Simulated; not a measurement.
`[SiH3]C([SiH3])(Cl)Cl`. The species carries charge 0 and has multiplicity 1. The structure was optimised at the PBE0-D4/def2-TZVP level.

```xyz
11

Si   -1.039    0.255    1.245
C    -0.223    0.455   -0.456
Si    1.251   -0.685   -0.814
Cl   -1.473    0.127   -1.695
Cl    0.358    2.144   -0.580
H    -2.159    1.219    1.340
H    -1.528   -1.142    1.362
H    -0.015    0.525    2.284
H     2.296   -0.423    0.206
H     1.749   -0.385   -2.176
H     0.783   -2.090   -0.716
```

(1) What is the dipole moment at PBE/def2-TZVPP? (Best estimate.)

(2) And with r2SCAN, B3LYP, ωB97M-V? (Best estimate.)

(3) Give the Mulliken charges with PBE, B3LYP, ωB97M-V in def2-TZVPP. (Estimate.)

Answers

(1) The program gave: 1.20 D, with components (0.39, -0.80, 0.80) D in this frame, pointing from negative to positive charge.

(2) The calculation gave: r2SCAN 1.35 D, B3LYP 1.35 D, ωB97M-V 1.35 D.

(3) The calculation gave: 
```
atom    PBE  B3LYP  ωB97M-V
 Si1   0.17   0.23     0.13
  C2   0.07   0.04    -0.10
 Si3   0.17   0.23     0.13
 Cl4  -0.11  -0.13    -0.08
 Cl5  -0.11  -0.13    -0.08
  H6  -0.02  -0.03     0.01
  H7  -0.04  -0.05    -0.01
  H8  -0.04  -0.05    -0.01
  H9  -0.04  -0.05    -0.01
 H10  -0.02  -0.03     0.01
 H11  -0.04  -0.05    -0.01
```

B3LYP here is the variant with VWN-RPA as its local correlation; programs differ in this.

Wall-clock times of runs on this molecule (11 atoms): PBE0-D4/def2-TZVPP single point, 5.5 s; wB97M-V/def2-TZVPP single point, 18 s; PBE0-D4/def2-TZVP relaxation, 35 s. They ran on 4 threads of Arm Neoverse V1. The hosts were shared, so the times are rough. The program was a development build.
